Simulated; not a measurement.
`BC(O)CC` + `C=C(O)[SiH3]` → `BOC(=C)[SiH3]` + `CCCO`  (ligand exchange at a B–C bond)

Calculated with an electronic-structure code (gas phase, PBE0-D4/def2-TZVP geometries, no zero-point term in ΔE). CCSD(T)/CBS is the MP2 limit (def2-TZVPP, def2-QZVPP) plus CCSD(T) − MP2 in def2-TZVPP, frozen cores. DFT in def2-TZVPP. One conformer a species, not always the lowest. Close contacts that the SMILES don't draw, and that count in the energies: O···B 1.67 Å in `BC(O)CC`.

```csv
species,B2PLYP energy (Eh)
`BC(O)CC`,-219.67207
`C=C(O)[SiH3]`,-444.33002
`BOC(=C)[SiH3]`,-469.78945
`CCCO`,-194.26531
```

Work out ΔE.

ΔE = (-469.78945) + (-194.26531) − (-219.67207) − (-444.33002) = -0.05267 Eh = -138.3 kJ/mol. CCSD(T)/CBS gives -134.7 kJ/mol.

Largest T1 diagnostic among the species: 0.014.

From PBE to PBE0 (25 % exact exchange), in def2-TZVPP and without D4, ΔE moves by −7.9 kJ/mol. In def2-TZVPP, CCSD(T) changes the Hartree–Fock value by +35.1 kJ/mol (the triples alone add +4.9 kJ/mol) and MP2 changes it by +38.3 kJ/mol.

Wall times of runs on species here: PBE0-D4/def2-TZVP vibrational analysis (2 runs), 2.1 to 2.4 min each. They ran on 2 threads of Arm Neoverse V2 (where recorded). Some shared hosts; development build.
